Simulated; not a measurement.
Reactions of C₂H₇AlBF, SMILES `[CH3][AlH][B](C)F`.

Program: an electronic-structure code. Geometries: PBE0-D4/def2-TZVP. ΔE: electronic, gas phase. CCSD(T)/CBS is the MP2 limit (def2-TZVPP, def2-QZVPP) plus CCSD(T) − MP2 in def2-TZVPP, frozen cores. This one scheme is used for every species. Double bonds are as drawn, so ΔE can hold a change between cis and trans. Functionals use def2-TZVPP. def2 core potentials past Kr. For I, Se outer-core shells are correlated without core-valence functions, which leaves a few kJ/mol of doubt a bond. Scalar relativity is left out up to krypton. Each species was taken in one conformer, which may not be the lowest. Close contacts that the SMILES don't draw, and that count in the energies: Al···F 2.01 Å in `CB(F)[NH][AlH2]`.

```json
{"reaction": "`[CH3][AlH][B](C)F` + H₂ → `C[B](F)[AlH2]` + CH₄", "CCSD(T)/CBS(def2) (eV)": "?"}
{"reaction": "`[CH3][AlH][B](C)F` → `C[BH][Al]([CH3])[F]`", "CCSD(T)/CBS(def2) (eV)": "-0.59"}
{"reaction": "`[CH3][AlH][B](C)F` + `F[SiH2][SeH]` → `[CH3][AlH][SiH2][SeH]` + `CB(F)F`", "CCSD(T)/CBS(def2) (eV)": "-0.80"}
{"reaction": "`[CH3][AlH][B](C)F` + `[SiH3]O[SiH2][SiH3]` → `[CH3][AlH][O][SiH2][SiH3]` + `CB(F)[SiH3]`", "CCSD(T)/CBS(def2) (eV)": "-0.87"}
{"reaction": "`[CH3][AlH][B](C)F` + `C=C(C)[SiH3]` → `C=[C](C)[AlH][CH3]` + `CB(F)[SiH3]`", "CCSD(T)/CBS(def2) (eV)": "-0.25"}
{"reaction": "`[CH3][AlH][B](C)F` + HCl → `[CH3][AlH][Cl]` + `CBF`", "CCSD(T)/CBS(def2) (eV)": "?"}
{"reaction": "`[CH3][AlH][B](C)F` + `F/C=C\\I` → `[CH3][AlH]/[CH]=C/I` + `CB(F)F`", "CCSD(T)/CBS(def2) (eV)": "-3.23"}
{"reaction": "`[CH3][AlH][B](C)F` + `[NH2][AlH2]` → `CB(F)[NH][AlH2]` + `[CH3][AlH2]`", "CCSD(T)/CBS(def2) (eV)": "?"}
{"reaction": "`[CH3][AlH][B](C)F` + `BBC=N` → `CB(F)BC=N` + `[BH2][AlH][CH3]`", "CCSD(T)/CBS(def2) (eV)": "0.05"}
{"reaction": "`[CH3][AlH][B](C)F` + `CCl` → `CB(F)CCl` + `[CH3][AlH2]`", "CCSD(T)/CBS(def2) (eV)": "-0.48"}
```

Task: Fill in the missing values. (Best estimate.)

Result: Computed: `[CH3][AlH][B](C)F` + H₂ → `C[B](F)[AlH2]` + CH₄: -0.26 eV; `[CH3][AlH][B](C)F` + HCl → `[CH3][AlH][Cl]` + `CBF`: -2.28 eV; `[CH3][AlH][B](C)F` + `[NH2][AlH2]` → `CB(F)[NH][AlH2]` + `[CH3][AlH2]`: -1.71 eV.

Largest T1 diagnostic: 0.015, for `BBC=N`.

Wall-clock times of runs on species here (2 to 14 atoms): PBE0-D4/def2-TZVPP single point (26 runs), 0.05 to 6 s each; MP2/def2-QZVPP single point (19 runs), 11 to 56 s each; PBE0-D4/def2-TZVP relaxation (26 runs), 0.15 s to 3.7 min each; PBE0-D4/def2-TZVP vibrational analysis (19 runs), 0.15 s to 3 min each. They ran on 2 to 4 threads of various AMD EPYC, Arm Neoverse and Intel Xeon processors (where recorded). Some hosts were shared, so the times are rough. The program was a development build.
